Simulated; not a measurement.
The numbers below are computed, except where a source is named.
Problem. The astatine anion At-, [Rn], held by a Watson sphere: a shell of charge +1 at radius R that stands for the Madelung well of a crystal (potential energy -1/R inside, -1/r outside, in hartree with lengths in bohr). Code: a radial shooting solver on a logarithmic mesh with Libxc functionals. Model: scalar-relativistic Kohn-Sham, PBE, spin-polarised, spherical densities, point nucleus. Response by self-consistent Sternheimer equations with the Hartree and adiabatic LDA kernel, the relativistic mass of each level held fixed and spin-orbit coupling left out. The sphere does not respond.

R (bohr)  e(5d) (eV)  e(6s) (eV)  e(6p) (eV)  <r> 6p (bohr)  sum of <r^2> (bohr^2)  X-ray form factor at sin(theta)/lambda = 0.1 1/angstrom  alpha (bohr^3)
2.74         -39.048     -19.468      -7.134          2.648                  85.09                                                   80.734           45.21
3.88         -38.073     -18.202      -6.090          2.766                  90.07                                                   80.560           59.64
4.56         -37.544     -17.593      -5.482          2.808                  92.07                                                   80.506           68.24
4.76         -37.395     -17.429      -5.315          2.817                  92.54                                                   80.495           70.61
5.1          -37.150     -17.166      -5.045          2.830                  93.23                                                   80.480           74.42
5.22         -37.066     -17.077      -4.955          2.834                  93.44                                                   80.476           75.70

Estimate the row for R = 6.55 bohr.

Solution. e(5d) (eV) -36.253; e(6s) (eV) -16.236; e(6p) (eV) -4.095; <r> 6p (bohr) 2.862; sum of <r^2> (bohr^2) 95.05; X-ray form factor at sin(theta)/lambda = 0.1 1/angstrom 80.449; alpha (bohr^3) 87.37.

Timing: 7 timed runs behind this needed 0.53 to 0.56 s of wall time each (median 0.55 s), on one thread (processor not recorded).
